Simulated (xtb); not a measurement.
xtb input (GFN-FF):

```bash
xtb mol.xyz --gfnff --opt tight --chrg 1 --uhf 0
```
mol.xyz:
```
3

Ga     0.00000000     0.00000000     0.00000000
Cl    -0.00000000    -0.00000000    -2.03809334
Cl     0.00000000     0.00000000     2.03809334
```

End of the output:

```
         :::::::::::::::::::::::::::::::::::::::::::::::::::::
         ::                     SUMMARY                     ::
         :::::::::::::::::::::::::::::::::::::::::::::::::::::
         :: total energy               1.342530797321 Eh    ::
         :: gradient norm              0.000002794309 Eh/a0 ::
         ::.................................................::
         :: bond energy               -0.077306014554 Eh    ::
         :: angle energy               0.000000000000 Eh    ::
         :: torsion energy             0.000000000000 Eh    ::
         :: repulsion energy           0.006194796668 Eh    ::
         :: electrostat energy         1.414794334166 Eh    ::
         :: dispersion energy         -0.001152318959 Eh    ::
         :: HB energy                  0.000000000000 Eh    ::
         :: XB energy                  0.000000000000 Eh    ::
         :: bonded atm energy          0.000000000000 Eh    ::
         :: external energy            0.000000000000 Eh    ::
         :: add. restraining           0.000000000000 Eh    ::
         :: total charge               1.000000000000 e     ::
         :::::::::::::::::::::::::::::::::::::::::::::::::::::

           -------------------------------------------------
          |                Property Printout                |
           -------------------------------------------------

molecular dipole:
                 x           y           z       tot (Debye)
 q only:       -0.000      -0.000      -0.000       0.000
           -------------------------------------------------
          |                Geometry Summary                 |
           -------------------------------------------------

      molecular mass/u    :      140.6289412
   center of mass at/Å    :        0.0000000      -0.0000000       0.0000000
  moments of inertia/u·Å² :        0.5463548E-33   0.3516947E+03   0.3516947E+03
rotational constants/cm⁻¹ :        0.3085473E+35   0.4793257E-01   0.4793257E-01

optimized geometry written to: xtbopt.xyz

           -------------------------------------------------
          | TOTAL ENERGY                1.342530797321 Eh   |
          | GRADIENT NORM               0.000002794309 Eh/α |
           -------------------------------------------------
########################################################################
[WARNING] Runtime exception occurred
-1- gfnff_setup: Could not read topology file.
########################################################################

------------------------------------------------------------------------
------------------------------------------------------------------------
 total:
 SCF:
 ANC optimizer:
```

It need not be the lowest isomer of its formula.
